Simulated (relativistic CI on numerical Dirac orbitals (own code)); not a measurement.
**Md²⁺: resonant inelastic scattering at the N4,5 edge**

Computed with this model: Dirac-Coulomb-Breit CI, orbitals from a KLI potential per configuration, a model potential for QED, valence Slater integrals scaled by 0.8, Kramers-Heisenberg scattering through one core-hole configuration in a parametric crystal field; configurations [Rn] 5f13 → [Kr] 4d9 4f14 5s2 5p6 5d10 5f14 6s2 6p6; 10 K; core-hole width 3 eV; summed over polarisations. Incident energies are the highest absorption maxima for each field (at most a few, so the weaker spin-orbit partner edge can be absent), on the computed scale of the free ion. Intensities are in per cent of the strongest line above 0.02 eV; levels within 1 cm⁻¹ are merged; final levels count from the ground level, the first row holds all elastic scattering, lines under 0.4 are left out and each table stops after 24 rows. The scale of the Slater integrals is a model choice and moves the terms in proportion.

Field parameters in Wybourne normalisation; cubic f-shell fields have B⁴₄ = √(5/14) B⁴₀ and B⁶₄ = −√(7/2) B⁶₀. The field is a parameter set, without covalency.

S is read from ⟨S²⟩ = S(S + 1).

C2v, B20 = 1140, B22 = 370, B40 = 1020, B42 = 60, B44 = -1050, B60 = 50, B62 = 510, B64 = 80, B66 = 890 cm⁻¹:

```
Final level (eV)  Degeneracy     S  1034.7 eV
           0.000           2  0.50      209.4
           0.039           2  0.50      100.0
           0.079           2  0.50       28.2
           0.117           2  0.50       22.9
           1.976           2  0.50       12.5
           2.021           2  0.50        7.2
           2.075           2  0.50        3.2
```

Oh, B40 = 3290, B60 = 170 cm⁻¹:

```json
{"Final level (eV)": "0.000", "Degeneracy": "2", "Irrep": "Γ6", "S": "0.50", "1034.7 eV": "70.6"}
{"Final level (eV)": "0.071", "Degeneracy": "4", "Irrep": "Γ8", "S": "0.50", "1034.7 eV": "100.0"}
{"Final level (eV)": "0.170", "Degeneracy": "2", "Irrep": "Γ7", "S": "0.50", "1034.7 eV": "16.3"}
{"Final level (eV)": "2.006", "Degeneracy": "4", "Irrep": "Γ8", "S": "0.50", "1034.7 eV": "7.8"}
{"Final level (eV)": "2.122", "Degeneracy": "2", "Irrep": "Γ7", "S": "0.50", "1034.7 eV": "4.8"}
```

For the first field the strongest loss at the lowest incident energy is the level at 0.04 eV (S = 0.50, against 0.50 in the thermal ground state).
